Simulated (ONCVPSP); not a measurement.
# PBEsol ONCV dataset for Tb (Z = 65), scalar-relativistic all-electron reference.

The input file (ONCVPSP 4.0.1):

```
# ATOM AND REFERENCE CONFIGURATION
# atsym  z   nc   nv     iexc    psfile
  Tb 65.00   12    3  -116133      upf
#
#   n    l    f
    1    0    2.00
    2    0    2.00
    2    1    6.00
    3    0    2.00
    3    1    6.00
    3    2   10.00
    4    0    2.00
    4    1    6.00
    4    2   10.00
    4    3    8.00
    5    0    2.00
    5    1    6.00
    5    2    1.00
    6    0    1.75
    6    1    0.25
#
# PSEUDOPOTENTIAL AND OPTIMIZATION
# lmax
    3
#
#   l,   rc,      ep,       ncon, nbas, qcut
    0    2.95    0.00    5    8    2.00
    1    3.60    0.00    3    7    2.60
    2    3.45    0.00    4    9    4.50
    3    3.35    0.03    3    8    3.70
#
# LOCAL POTENTIAL
# lloc, lpopt,  rc(5),   dvloc0
    4    5    2.90    2.00
#
# VANDERBILT-KLEINMAN-BYLANDER PROJECTORs
# l, nproj, debl
    0    3    2.50
    1    2    0.40
    2    1    0.70
    3    2    0.30
#
# MODEL CORE CHARGE
# icmod, fcfact, rcfact
    1    0.30    0.00
#
# LOG DERIVATIVE ANALYSIS
# epsh1, epsh2, depsh
   -2.00    5.00    0.02
#
# OUTPUT GRID
# rlmax, drl
    6.00    0.01
#
# TEST CONFIGURATIONS
# ncnf
    4
# nvcnf
#   n    l    f
    3
    5    2    1.00
    6    0    2.00
    6    1    0.00
#
    3
    5    2    1.00
    6    0    1.00
    6    1    0.00
#
    3
    5    2    1.00
    6    0    0.00
    6    1    0.00
#
    3
    5    2    1.00
    6    0    1.50
    6    1    0.00
#
```

Command:

```bash
oncvpsp.x < Tb.dat > Tb.out
```

The program printed (shortened: citation, most of the input echo, consistency checks and plot data are left out):

```
ONCVPSP  (Optimized Norm-Conservinng Vanderbilt PSeudopotential)
scalar-relativistic version 4.0.1

#   n    l    f        energy (Ha)
    1    0    2.00    -1.9053660E+03
    2    0    2.00    -3.1608504E+02
    2    1    6.00    -2.8091788E+02
    3    0    2.00    -7.0334243E+01
    3    1    6.00    -5.9491399E+01
    3    2   10.00    -4.5359738E+01
    4    0    2.00    -1.4144027E+01
    4    1    6.00    -1.0569043E+01
    4    2   10.00    -5.6629567E+00
    4    3    8.00    -3.4349372E-01
    5    0    2.00    -1.8979507E+00
    5    1    6.00    -1.0379569E+00
    5    2    1.00    -9.9806968E-02
    6    0    1.75    -1.6233767E-01
    6    1    0.25    -5.4365041E-02

Reference configufation results
  iterations    36
  all-electron total energy (Ha)   -1.17048348D+04

Begin loop to  construct optimized pseudo wave functions
and semi-local pseudopoentials for all angular momenta

   Wellstate for l =  0  n =  9
     eigenvalue =   2.3377
     asymptotic potential =   2.8377
     half-point radius =  5.6905

   Wellstate for l =  0  n = 10
     eigenvalue =   4.8377
     asymptotic potential =   5.3377
     half-point radius =  4.9332

Calculating optimized projector #   1

 for l=   0

    Fraction of norm inside rc  0.252997
    Optimizing pswf for qcut=   1.99 a_B^-1,  ecut=   1.99 Ha
    Residual kinetic energy error=  1.48D-03 Ha

    Energy error per electron        Cutoff
         Ha          eV             Ha
         0.01000     0.27211        1.10
         0.00100     0.02721        3.92
         0.00010     0.00272       16.64
         0.00001     0.00027       19.70

Calculating optimized projector #   2

 for l=   0

    Fraction of norm inside rc  0.134816
    Optimizing pswf for qcut=   1.99 a_B^-1,  ecut=   1.99 Ha
    Residual kinetic energy error=  3.21D-01 Ha

    Energy error per electron        Cutoff
         Ha          eV             Ha
         0.01000     0.27211       11.44
         0.00100     0.02721       23.46
         0.00010     0.00272       26.87
         0.00001     0.00027       30.98

Calculating optimized projector #   3

 for l=   0

    Fraction of norm inside rc  0.142847
    Optimizing pswf for qcut=   1.99 a_B^-1,  ecut=   1.99 Ha
    Residual kinetic energy error=  1.15D+00 Ha

    Energy error per electron        Cutoff
         Ha          eV             Ha
         0.01000     0.27211       10.51
         0.00100     0.02721       27.42
         0.00010     0.00272       35.26
         0.00001     0.00027       41.44

   Wellstate for l =  1  n =  7
     eigenvalue =   0.3456
     asymptotic potential =   0.8456
     half-point radius =  7.9213

Calculating optimized projector #   1

 for l=   1

    Fraction of norm inside rc  0.168360
    Optimizing pswf for qcut=   2.60 a_B^-1,  ecut=   3.38 Ha
    Residual kinetic energy error=  1.67D-06 Ha

    Energy error per electron        Cutoff
         Ha          eV             Ha
         0.01000     0.27211        0.32
         0.00100     0.02721        1.31
         0.00010     0.00272        2.08
         0.00001     0.00027        2.66

Calculating optimized projector #   2

 for l=   1

    Fraction of norm inside rc  0.273546
    Optimizing pswf for qcut=   2.60 a_B^-1,  ecut=   3.38 Ha
    Residual kinetic energy error=  4.73D-04 Ha

    Energy error per electron        Cutoff
         Ha          eV             Ha
         0.01000     0.27211        1.24
         0.00100     0.02721        2.10
         0.00010     0.00272       14.55
         0.00001     0.00027       23.68

Calculating optimized projector #   1

 for l=   2

    Fraction of norm inside rc  0.746747
    Optimizing pswf for qcut=   4.50 a_B^-1,  ecut=  10.13 Ha
    Residual kinetic energy error=  2.78D-07 Ha

    Energy error per electron        Cutoff
         Ha          eV             Ha
         0.01000     0.27211        4.95
         0.00100     0.02721        6.56
         0.00010     0.00272        7.85
         0.00001     0.00027        8.74

   Wellstate for l =  3  n =  5
     eigenvalue =   0.0300
     asymptotic potential =   0.5300
     half-point radius = 67.4658

   Wellstate for l =  3  n =  6
     eigenvalue =   0.3300
     asymptotic potential =   0.8300
     half-point radius = 12.5534

Calculating optimized projector #   1

 for l=   3

    Fraction of norm inside rc  0.000072
    Optimizing pswf for qcut=   3.70 a_B^-1,  ecut=   6.86 Ha
    Residual kinetic energy error=  6.43D-06 Ha

    Energy error per electron        Cutoff
         Ha          eV             Ha
         0.01000     0.27211        0.01
         0.00100     0.02721        0.09
         0.00010     0.00272        0.35
         0.00001     0.00027        2.25

Calculating optimized projector #   2

 for l=   3

    Fraction of norm inside rc  0.085475
    Optimizing pswf for qcut=   3.70 a_B^-1,  ecut=   6.86 Ha
    Residual kinetic energy error=  1.12D-03 Ha

    Energy error per electron        Cutoff
         Ha          eV             Ha
         0.01000     0.27211        3.70
         0.00100     0.02721        7.19
         0.00010     0.00272       29.98
         0.00001     0.00027       51.84

Construct Vanderbilt / Kleinmman-Bylander projectors

B matrix Hermiticity error, ll=   0
   1   2    8.5971E-05
   1   3   -1.0949E-04
   2   3    1.4145E-04

  Orthonormal projector coefficients -1.2561E+01  3.0987E+00  5.1927E-01

B matrix Hermiticity error, ll=   1
   1   2    8.7978E-06

  Orthonormal projector coefficients  9.7347E-01  1.7873E-01

B matrix Hermiticity error, ll=   3
   1   2    6.8994E-08

  Orthonormal projector coefficients -9.9716E+01 -2.0936E+00

Model core correction analysis
  based on d2Exc/dn_idn_j

d2excae - all-electron derivatives

   -1.593902D-02   -1.037600D-02   -2.808630D-03
   -1.097850D-02   -1.219988D-02   -3.915525D-03
   -3.656139D-03   -4.826285D-03   -1.761540D-03

d2excps - pseudofunction derivatives with no core correction

   -4.657823D-02   -1.804026D-02   -5.058743D-03
   -1.857358D-02   -1.390651D-02   -4.543659D-03
   -5.783454D-03   -5.316282D-03   -1.833586D-03

rms 2nd derivative error    1.089510E-02

Polynomial model core charge

d2excps - pseudofunction derivatives with core correction

   -1.993843D-02   -1.110003D-02   -3.282345D-03
   -1.170225D-02   -1.206425D-02   -4.099399D-03
   -4.130133D-03   -5.010498D-03   -1.813397D-03

rms 2nd derivative error    1.397664E-03

Pseudoatom total energy   -1.412031

Diagnostic tests using Vanderbilt-Kleinman-Bylander pseudopotentials
  1 or more projectors used as specified by nproj input data

   l    rcore       rmatch      e in        delta e   norm test  slope test

   0   2.9628877   3.0528474  -0.1623377  -0.0000001   1.0000173   1.0000114
   0   2.9628877   3.0528474   2.3376623   0.0000302   1.0002147   1.0002147
   0   2.9628877   3.0528474   4.8376623   0.0000045   1.0001886   1.0001886

   1   3.6095126   3.7191052  -0.0543650  -0.0000036   0.9999476   1.0001012
   1   3.6095126   3.7191052   0.3456350   0.0000783   0.9999895   0.9999895

   2   3.4614869   3.5665852  -0.0998070  -0.0000001   0.9999997   1.0000015

   3   3.3594857   3.4614869   0.0300000  -0.0000688   0.9990009   0.9990009
   3   3.3594857   3.4614869   0.3300000   0.0005322   0.9991374   0.9991374

 Testing for bound ghosts
   n   l    E NL Schr. Eq   E Basis Diag.   E Cutoff

       0                       -5.147490     39.45  WARNING - GHOST(-)
   1   0       -0.162338       -0.159866     39.45

   2   1       -0.054369       -0.049727     16.86

   3   2       -0.099807       -0.099549     28.76

       3                      -74.717606     34.02  WARNING - GHOST(-)

 Testing for highly-localized positive-energy ghosts
       l    <radius>/rc     E Basis Diag.   E Cutoff

       3        0.792280       19.723506     34.02  WARNING - GHOST(+)

       3        0.875656       26.575392     34.02  WARNING - GHOST(+)

Test configuration 0

   n   l     f        eae           eps        diff
   1   0  2.0000-1905.36604985
   2   0  2.0000 -316.08503749
   2   1  6.0000 -280.91788048
   3   0  2.0000  -70.33424306
   3   1  6.0000  -59.49139861
   3   2 10.0000  -45.35973805
   4   0  2.0000  -14.14402725
   4   1  6.0000  -10.56904301
   4   2 10.0000   -5.66295671
   4   3  8.0000   -0.34349372
   5   0  2.0000   -1.89795071
   5   1  6.0000   -1.03795692
   5   2  1.0000   -0.09980697   -0.09980711   -1.41D-07
   6   0  1.7500   -0.16233767   -0.16233777   -9.20D-08
   6   1  0.2500   -0.05436504   -0.05436864   -3.60D-06

    Total energies and differences
      AE_ref= -1.17048348D+04  AE_tst= -1.17048348D+04  dif=  0.00D+00
      PS_ref= -1.41203067D+00  PS_tst= -1.41203067D+00  dif=  2.22D-16
      PSP excitation error= -2.22D-16

Test configuration 1

   n   l     f        eae           eps        diff
   1   0  2.0000-1905.35335039
   2   0  2.0000 -316.07245909
   2   1  6.0000 -280.90530196
   3   0  2.0000  -70.32169210
   3   1  6.0000  -59.47884772
   3   2 10.0000  -45.34718712
   4   0  2.0000  -14.13143911
   4   1  6.0000  -10.55645052
   4   2 10.0000   -5.65036269
   4   3  8.0000   -0.33090582
   5   0  2.0000   -1.88523840
   5   1  6.0000   -1.02536119
   5   2  1.0000   -0.08988127   -0.08957359    3.08D-04
   6   0  2.0000   -0.15494944   -0.15488959    5.98D-05

    Total energies and differences
      AE_ref= -1.17048348D+04  AE_tst= -1.17048616D+04  dif= -2.68D-02
      PS_ref= -1.41203067D+00  PS_tst= -1.43884149D+00  dif= -2.68D-02
      PSP excitation error= -1.46D-05

Test configuration 2

   n   l     f        eae           eps        diff
   1   0  2.0000-1905.59061245
   2   0  2.0000 -316.30854960
   2   1  6.0000 -281.14146397
   3   0  2.0000  -70.55744400
   3   1  6.0000  -59.71460797
   3   2 10.0000  -45.58293430
   4   0  2.0000  -14.36729013
   4   1  6.0000  -10.79232119
   4   2 10.0000   -5.88621547
   4   3  8.0000   -0.56662435
   5   0  2.0000   -2.12124782
   5   1  6.0000   -1.26106810
   5   2  1.0000   -0.30765172   -0.30850088   -8.49D-04
   6   0  1.0000   -0.34638656   -0.34702669   -6.40D-04

    Total energies and differences
      AE_ref= -1.17048348D+04  AE_tst= -1.17046128D+04  dif=  2.22D-01
      PS_ref= -1.41203067D+00  PS_tst= -1.18977751D+00  dif=  2.22D-01
      PSP excitation error= -2.55D-04

Test configuration 3

   n   l     f        eae           eps        diff
   1   0  2.0000-1905.86865515
   2   0  2.0000 -316.58481592
   2   1  6.0000 -281.41785195
   3   0  2.0000  -70.83281461
   3   1  6.0000  -59.98999639
   3   2 10.0000  -45.85835753
   4   0  2.0000  -14.64287827
   4   1  6.0000  -11.06797774
   4   2 10.0000   -6.16190809
   4   3  8.0000   -0.84196350
   5   0  2.0000   -2.39700708
   5   1  6.0000   -1.53510341
   5   2  1.0000   -0.55642524   -0.56149305   -5.07D-03

    Total energies and differences
      AE_ref= -1.17048348D+04  AE_tst= -1.17041641D+04  dif=  6.71D-01
      PS_ref= -1.41203067D+00  PS_tst= -7.39099801D-01  dif=  6.73D-01
      PSP excitation error= -2.22D-03

Test configuration 4

   n   l     f        eae           eps        diff
   1   0  2.0000-1905.46620584
   2   0  2.0000 -316.18479868
   2   1  6.0000 -281.01767119
   3   0  2.0000  -70.43392853
   3   1  6.0000  -59.59108719
   3   2 10.0000  -45.45941432
   4   0  2.0000  -14.24371426
   4   1  6.0000  -10.66873014
   4   2 10.0000   -5.76262772
   4   3  8.0000   -0.44312748
   5   0  2.0000   -1.99758992
   5   1  6.0000   -1.13769597
   5   2  1.0000   -0.19420623   -0.19419759    8.64D-06
   6   0  1.5000   -0.24800614   -0.24812138   -1.15D-04

    Total energies and differences
      AE_ref= -1.17048348D+04  AE_tst= -1.17047612D+04  dif=  7.36D-02
      PS_ref= -1.41203067D+00  PS_tst= -1.33836954D+00  dif=  7.37D-02
      PSP excitation error= -4.39D-05
```

Note: ghosts flagged at negative energy: s at -140.1 eV, f at -2033.2 eV; GHOST(+) flagged for f at 536.7 eV. A true bound ghost makes a file unfit for plane-wave use.

The run took about 8.8 s on one core of a shared server CPU.
